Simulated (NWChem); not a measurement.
Molecule: CH$_{8}$GaP; SMILES of its parts P.[CH3][GaH2]

```xyz
11

Ga    -0.6020     0.6744     0.0154
H     -1.4322     0.6104     1.3722
H     -1.4084     0.5510    -1.3517
C      1.1902     1.5578     0.0130
H      1.0399     2.6580     0.0098
H      1.7837     1.3027    -0.8878
H      1.7830     1.3090     0.9161
P      0.1172    -1.7892     0.0749
H      0.8971    -2.2866     1.1679
H      0.9186    -2.3332    -0.9797
H     -0.8869    -2.8085     0.0869
```
Atoms are numbered in this order, from 1.

Program: NWChem. Coordinates come from a PBE-D3(BJ)/def2-SVP optimisation. Vzz is the largest principal value of the second derivative of the potential at the nucleus (NWChem prints the opposite sign); η is the asymmetry. Non-relativistic.

| level | Vzz Ga1 (a.u.) | η Ga1 | relative time |
|---|---|---|---|
| CAM-B3LYP/def2-SVP | 2.248 | 0.02 | 2 |
| PBE/cc-pVTZ | 2.385 | 0.05 | 6 |
| PBE/def2-SVP | 2.064 | 0.05 | 1 |

Times are rough ratios from one shared machine.
